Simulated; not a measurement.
Ionisation ladder of rhenium, from Re to Re21+. Each ion is in the ground configuration listed by NIST, and IE = E(next ion) - E(this ion). Calculated with a radial shooting solver on a logarithmic mesh with Libxc functionals: Dirac Kohn-Sham, PBE, spin-unpolarised, spherical densities, point nucleus; open shells are shared between the two j in proportion to 2j + 1.

[
 {"species": "Re", "configuration": "[Xe] 4f14 5d5 6s2", "E (hartree)": "-16717.7777", "IE, Delta-SCF (eV)": "9.255", "IE, NIST (eV)": "7.834", "kind": "exp.", "error (eV)": "+1.421"},
 {"species": "Re+", "configuration": "[Xe] 4f14 5d5 6s1", "E (hartree)": "-16717.4376", "IE, Delta-SCF (eV)": "16.325", "IE, NIST (eV)": "16.6", "kind": "semi-emp.", "error (eV)": "-0.275"},
 {"species": "Re2+", "configuration": "[Xe] 4f14 5d5", "E (hartree)": "-16716.8376", "IE, Delta-SCF (eV)": "27.119", "IE, NIST (eV)": "27", "kind": "theory", "error (eV)": "+0.119"},
 {"species": "Re3+", "configuration": "[Xe] 4f14 5d4", "E (hartree)": "-16715.8410", "IE, Delta-SCF (eV)": "39.333", "IE, NIST (eV)": "39", "kind": "theory", "error (eV)": "+0.233"},
 {"species": "Re4+", "configuration": "[Xe] 4f14 5d3", "E (hartree)": "-16714.3955", "IE, Delta-SCF (eV)": "52.585", "IE, NIST (eV)": "52", "kind": "theory", "error (eV)": "+0.685"},
 {"species": "Re5+", "configuration": "[Xe] 4f14 5d2", "E (hartree)": "-16712.4631", "IE, Delta-SCF (eV)": "66.714", "IE, NIST (eV)": "67", "kind": "theory", "error (eV)": "-0.286"},
 {"species": "Re6+", "configuration": "[Xe] 4f14 5d1", "E (hartree)": "-16710.0114", "IE, Delta-SCF (eV)": "81.602", "IE, NIST (eV)": "82.71", "kind": "semi-emp.", "error (eV)": "-1.108"},
 {"species": "Re7+", "configuration": "[Xe] 4f14", "E (hartree)": "-16707.0126", "IE, Delta-SCF (eV)": "148.56", "IE, NIST (eV)": "144.4", "kind": "semi-emp.", "error (eV)": "+4.2"},
 {"species": "Re8+", "configuration": "[Kr] 4d10 4f14 5s2 5p5", "E (hartree)": "-16701.5530", "IE, Delta-SCF (eV)": "168.01", "IE, NIST (eV)": "165", "kind": "theory", "error (eV)": "+3.0"},
 {"species": "Re9+", "configuration": "[Kr] 4d10 4f14 5s2 5p4", "E (hartree)": "-16695.3786", "IE, Delta-SCF (eV)": "187.90", "IE, NIST (eV)": "187", "kind": "theory", "error (eV)": "+0.9"},
 {"species": "Re10+", "configuration": "[Kr] 4d10 4f14 5s2 5p3", "E (hartree)": "-16688.4734", "IE, Delta-SCF (eV)": "208.19", "IE, NIST (eV)": "208", "kind": "theory", "error (eV)": "+0.2"},
 {"species": "Re11+", "configuration": "[Kr] 4d10 4f14 5s2 5p2", "E (hartree)": "-16680.8225", "IE, Delta-SCF (eV)": "245.85", "IE, NIST (eV)": "236", "kind": "theory", "error (eV)": "+9.9"},
 {"species": "Re12+", "configuration": "[Kr] 4d10 4f13 5s2 5p2", "E (hartree)": "-16671.7876", "IE, Delta-SCF (eV)": "232.87", "IE, NIST (eV)": "268", "kind": "theory", "error (eV)": "-35.1"},
 {"species": "Re13+", "configuration": "[Kr] 4d10 4f14 5s2", "E (hartree)": "-16663.2296", "IE, Delta-SCF (eV)": "295.69", "IE, NIST (eV)": "291", "kind": "theory", "error (eV)": "+4.7"},
 {"species": "Re14+", "configuration": "[Kr] 4d10 4f13 5s2", "E (hartree)": "-16652.3632", "IE, Delta-SCF (eV)": "331.84", "IE, NIST (eV)": "330", "kind": "theory", "error (eV)": "+1.8"},
 {"species": "Re15+", "configuration": "[Kr] 4d10 4f12 5s2", "E (hartree)": "-16640.1684", "IE, Delta-SCF (eV)": "369.41", "IE, NIST (eV)": "377", "kind": "theory", "error (eV)": "-7.6"},
 {"species": "Re16+", "configuration": "[Kr] 4d10 4f11 5s2", "E (hartree)": "-16626.5927", "IE, Delta-SCF (eV)": "399.93", "IE, NIST (eV)": "403", "kind": "theory", "error (eV)": "-3.1"},
 {"species": "Re17+", "configuration": "[Kr] 4d10 4f12", "E (hartree)": "-16611.8956", "IE, Delta-SCF (eV)": "427.34", "IE, NIST (eV)": "429", "kind": "theory", "error (eV)": "-1.7"},
 {"species": "Re18+", "configuration": "[Kr] 4d10 4f11", "E (hartree)": "-16596.1911", "IE, Delta-SCF (eV)": "467.72", "IE, NIST (eV)": "476", "kind": "theory", "error (eV)": "-8.3"},
 {"species": "Re19+", "configuration": "[Kr] 4d10 4f10", "E (hartree)": "-16579.0027", "IE, Delta-SCF (eV)": "509.40", "IE, NIST (eV)": "520", "kind": "theory", "error (eV)": "-10.6"},
 {"species": "Re20+", "configuration": "[Kr] 4d10 4f9", "E (hartree)": "-16560.2826", "IE, Delta-SCF (eV)": "552.35", "IE, NIST (eV)": "570", "kind": "theory", "error (eV)": "-17.6"},
 {"species": "Re21+", "configuration": "[Kr] 4d10 4f8", "E (hartree)": "-16539.9840", "IE, Delta-SCF (eV)": "596.54", "IE, NIST (eV)": "620", "kind": "theory", "error (eV)": "-23.5"}
]

Reference values: NIST Atomic Spectra Database (exp. = measured, semi-emp. = semi-empirical, theory = theoretical value adopted there). Errors are taken from the NIST values before rounding. The ionisation energy per charge of the ion left behind rises most, in proportion, at Re7+ ([Xe] 4f14), from 11.657 to 18.570 eV. Against the entries that are not theoretical the mean signed error is +4.5 % and the largest +18.1 %. Spin polarisation and multiplet splitting are left out, so open shells lie too high by an amount that depends on their filling. Sharing an open shell by 2j + 1 raises it above the true ground level by a part of the spin-orbit splitting, which enters the differences from NIST. Where the value falls from one ion to the next, the NIST configurations are not the lowest of this model.

Beside tabulated values, note that spin-unpolarised runs miss the spin-polarisation part of the exchange energy of open shells.

Cost: 23 timed runs behind this took 0.14 to 0.22 s of wall time each (median 0.17 s), on one thread (processor not recorded).
